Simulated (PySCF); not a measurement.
Members of one series of related molecules.

All values: PBE0/pcSseg-1 (PySCF) at GFN2-xTB geometries, gas phase, one conformer each.

Question: Rank by HOMO energy, highest first.
A. `C1=C[Si]2(C=C1)CCOC2`
B. `F[C@@H]1COC[Si@]12C=CCC2`
C. `C1=C[Si]2(CC1)CCOCC2`
D. `C1C([Si@]2(COCC2)C=C1)=O`

Answer: D (-6.58 eV), A (-6.72 eV), B (-6.93 eV), C (-7.18 eV).

Question: Rank by the highest IAO charge on any atom, lowest value first.
A. `C1=C[Si]2(CC1)CCOCC2`
B. `O=C1CC=C[Si@]12CCOC2`
C. `C1=C[Si@]2(CC1)CCOC2`

Answer: B (+0.919 e), C (+0.996 e), A (+1.024 e).

All values together:

```
                  SMILES                        change    formula  μ (D)  HOMO (eV)  LUMO (eV)  lowest IAO charge (e)  highest IAO charge (e)  lowest Hirshfeld charge (e)  highest Hirshfeld charge (e)
    C1=C[Si@]2(CC1)CCOC2                        parent   C7H12OSi   1.96      -6.79      -0.07             -0.569 (C)             +0.996 (Si)                   -0.174 (C)                   +0.385 (Si)
    O=C1CC=C[Si@]12CCOC2           CH2 replaced by C=O  C7H10O2Si   2.40      -6.58      -1.48             -0.558 (C)             +0.919 (Si)                   -0.232 (O)                   +0.366 (Si)
    C1=C[Si]2(CC1)CCOCC2  CH2 inserted into a O-C bond   C8H14OSi   1.63      -7.18       0.09             -0.567 (C)             +1.024 (Si)                   -0.174 (C)                   +0.385 (Si)
    C1=C[Si]2(C=C1)CCOC2          C-C bond made double   C7H10OSi   1.36      -6.72      -1.66             -0.557 (C)             +0.993 (Si)                   -0.166 (C)                   +0.377 (Si)
F[C@@H]1COC[Si@]12C=CCC2          H on C replaced by F  C7H11FOSi   2.16      -6.93      -0.29             -0.546 (C)             +0.983 (Si)                   -0.160 (C)                   +0.374 (Si)
```

Conformers: `[CH:1]1=[CH:2][Si@:3]2([CH2:4][CH2:5]1)[CH2:6][CH2:7][O:8][CH2:9]2` with C1–C2–Si3–C4 6°, C2–Si3–C4–C5 -11°, Si3–C4–C5–C1 13°, C2–Si3–C6–C7 -112°; `[O:1]=[C:2]1[CH2:3][CH:4]=[CH:5][Si@:6]12[CH2:7][CH2:8][O:9][CH2:10]2` with O1–C2–C3–C4 179°, C2–C3–C4–C5 1°, C4–C5–Si6–C7 124°, C5–Si6–C7–C8 134°; `[CH:1]1=[CH:2][Si:3]2([CH2:4][CH2:5]1)[CH2:6][CH2:7][O:8][CH2:9][CH2:10]2` with C1–C2–Si3–C4 -6°, C2–Si3–C4–C5 10°, Si3–C4–C5–C1 -12°, C2–Si3–C6–C7 168°; `[CH:1]1=[CH:2][Si:3]2([CH:4]=[CH:5]1)[CH2:6][CH2:7][O:8][CH2:9]2` with C1–C2–Si3–C4 0°, C2–Si3–C4–C5 0°, C2–Si3–C6–C7 135°, Si3–C6–C7–O8 -35°; `[F:1][C@@H:2]1[CH2:3][O:4][CH2:5][Si@:6]12[CH:7]=[CH:8][CH2:9][CH2:10]2` with F1–C2–C3–O4 -155°, C2–C3–O4–C5 53°, C3–O4–C5–Si6 -42°, O4–C5–Si6–C7 141°.

Give the shifts from the parent, `C1=C[Si@]2(CC1)CCOC2`.

```
                  SMILES  change in μ (D)  change in HOMO (eV)  change in LUMO (eV)
    O=C1CC=C[Si@]12CCOC2            +0.44                +0.21                -1.41
    C1=C[Si]2(CC1)CCOCC2            -0.33                -0.39                +0.16
    C1=C[Si]2(C=C1)CCOC2            -0.60                +0.07                -1.59
F[C@@H]1COC[Si@]12C=CCC2            +0.20                -0.14                -0.22
```

Time and hardware: 5 timed runs behind this (PBE0/pcSseg-1 NMR shielding; inputs of 19 to 24 atoms) took 74 s to 2.3 min of wall time each (median 1.7 min), on one thread of Arm Neoverse N1. The hosts were shared, so the times are rough.
